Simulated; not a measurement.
Consider the ligand exchange at a Zn–C bond: `S[CH2][ZnH]` + `BNC` → `B[N](C)[ZnH]` + CH₃SH.

Calculated with an electronic-structure code (gas phase, PBE0-D4/def2-TZVP geometries, no zero-point term in ΔE). CCSD(T)/CBS is the MP2 limit (def2-TZVPP, def2-QZVPP) plus CCSD(T) − MP2 in def2-TZVPP, frozen cores. This one scheme is used for every species. Functionals use def2-TZVPP. B3LYP here is the variant with VWN-RPA as its local correlation; programs differ in this. Scalar relativity is left out up to krypton. Each species was taken in one conformer, which may not be the lowest.

```csv
level,ΔE (kJ/mol),difference from CCSD(T)/CBS
PBE-D4,-31.9,6.3
r2SCAN-D4,-37.6,0.6
PBE0-D4,-33.5,4.7
B3LYP-D4,-35.9,2.3
ωB97M-V,-35.0,3.2
B2PLYP,-38.7,-0.5
PBE,-30.8,7.4
PBE0,-32.5,5.7
HF/def2-TZVPP,-41.2,-3.0
MP2/def2-TZVPP,-43.2,-5.0
SCS-MP2/def2-TZVPP,-44.1,-5.9
CCSD/def2-TZVPP,-42.2,-4.0
CCSD(T)/def2-TZVPP,-42.7,-4.5
MP2/def2-QZVPP,-41.0,-2.8
HF/CBS(def2),-42.4,-4.2
MP2/CBS(def2),-38.7,-0.5
CCSD(T)/CBS,-38.2,0
```

Largest T1 diagnostic among the species: 0.016.

CCSD(T)/CBS has its own doubt, a few kJ/mol, so smaller differences from it don't rank the levels.

Wall-clock times of runs on species here (6 to 10 atoms): PBE-D4/def2-TZVPP single point (4 runs), 0.4 to 3.1 s each; PBE0-D4/def2-TZVP vibrational analysis (3 runs), 7.5 s to 1.9 min each. They ran on 2 to 4 threads of various AMD EPYC, Arm Neoverse and Intel Xeon processors. The hosts were shared, so the times are rough. The program was a development build.
